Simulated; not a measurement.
Results of a calculation; reference values are marked as such.
Mt, 109 electrons, occupied as [Rn] 5f14 6d7 7s2 (a chosen configuration; the ground configuration is not known).

Level of theory: Dirac Kohn-Sham, BLYP, spin-unpolarised, spherical densities, finite nucleus; open shells fill j = l - 1/2 first; Fermi nuclear charge, rms radius 6.02 fm (estimated from 0.836 A^(1/3) + 0.57 fm) (a radial shooting solver on a logarithmic mesh with Libxc functionals).

Energy parts (eV):
total: -1195996.64
kinetic: 1657133.94
electron-nucleus: -3265839.59
Hartree: 430852.11
exchange-correlation: -18143.10

Orbitals (lengths in bohr, moments of r in powers of bohr; <r^-3> diverges for s and p1/2; r(max) is where P^2 peaks):
| orbital | occ. | eigenvalue (eV) | <r^4> | <r^-3> | <1/r> | r(max) |
|---|---|---|---|---|---|---|
| 1s1/2 | 2 | -177793.6 | 7.435e-08 | - | 173.6 | 0.005677 |
| 2s1/2 | 2 | -35638.87 | 9.091e-06 | - | 46.06 | 0.03651 |
| 2p1/2 | 2 | -34686.57 | 4.807e-06 | - | 46.53 | 0.02424 |
| 2p3/2 | 4 | -25388.69 | 0.00001328 | 66690 | 27.83 | 0.03572 |
| 3s1/2 | 2 | -9466.875 | 0.0003261 | - | 16.26 | 0.1047 |
| 3p1/2 | 2 | -9002.766 | 0.0002645 | - | 16.28 | 0.09545 |
| 3p3/2 | 4 | -6769.343 | 0.0005502 | 17890 | 11.30 | 0.1178 |
| 3d3/2 | 4 | -6038.596 | 0.0003330 | 3235 | 11.20 | 0.08922 |
| 3d5/2 | 6 | -5643.720 | 0.0004025 | 2204 | 10.41 | 0.09476 |
| 4s1/2 | 2 | -2654.181 | 0.006168 | - | 6.933 | 0.2319 |
| 4p1/2 | 2 | -2428.955 | 0.005975 | - | 6.853 | 0.2262 |
| 4p3/2 | 4 | -1799.955 | 0.01126 | 5171 | 5.157 | 0.2673 |
| 4d3/2 | 4 | -1447.709 | 0.01078 | 909.9 | 4.989 | 0.2533 |
| 4d5/2 | 6 | -1343.164 | 0.01260 | 598.5 | 4.710 | 0.2641 |
| 4f5/2 | 6 | -879.9968 | 0.01060 | 161.2 | 4.492 | 0.2168 |
| 4f7/2 | 8 | -849.6045 | 0.01139 | 146.8 | 4.388 | 0.2214 |
| 5s1/2 | 2 | -663.3064 | 0.09194 | - | 3.192 | 0.4640 |
| 5p1/2 | 2 | -564.3363 | 0.1015 | - | 3.088 | 0.4691 |
| 5p3/2 | 4 | -388.4800 | 0.1919 | 1437 | 2.430 | 0.5476 |
| 5d3/2 | 4 | -243.9878 | 0.2638 | 225.4 | 2.221 | 0.5689 |
| 5d5/2 | 6 | -218.7155 | 0.3127 | 145.0 | 2.106 | 0.5917 |
| 5f5/2 | 6 | -51.2254 | 0.8362 | 27.10 | 1.700 | 0.6493 |
| 5f7/2 | 8 | -46.3127 | 0.9353 | 24.12 | 1.654 | 0.6626 |
| 6s1/2 | 2 | -110.4025 | 1.780 | - | 1.386 | 0.9349 |
| 6p1/2 | 2 | -76.5710 | 2.499 | - | 1.270 | 0.9883 |
| 6p3/2 | 4 | -43.1860 | 5.888 | 251.5 | 0.9830 | 1.190 |
| 6d3/2 | 4 | -6.9073 | 34.97 | 20.73 | 0.6866 | 1.488 |
| 6d5/2 | 3 | -4.7366 | 56.46 | 11.76 | 0.6238 | 1.591 |
| 7s1/2 | 2 | -7.8782 | 114.4 | - | 0.4696 | 2.288 |

The highest occupied level is 6d5/2 at -4.737 eV. The density falls to 0.001 e/bohr^3 at r = 4.57 bohr. The electron density at the nucleus is 2.675e+07 e/bohr^3.

The run behind this took 0.28 s on one thread (processor not recorded).
